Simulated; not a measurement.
Input:
A basis named .json is the Basis Set Exchange file of that set.

Input:
```yaml
crystal:
  periodic: [false, false, false]
  atoms:
    - {symbol: Sn, position_ang: [-0.00000000, -0.00000000, -1.41351307]}
    - {symbol: I, position_ang: [0.00000000, 0.00000000, 1.33350289]}
basis:
  gaussian:
    orbitals: def2-TZVPPD.json
total_charge: -1
magnetization: {spin_polarized: true, initial_magnetization: 2}
correlation: {method: ccsd_t, electrons: outside_noble_gas}
```

Task: Predict the final energy.

Result: -510.35104 Eh (CCSD(T)/def2-TZVPPD). The basis has 115 functions.

This state (charge -1, triplet) is run at the relaxed geometry of the species with charge 0 and multiplicity 2.
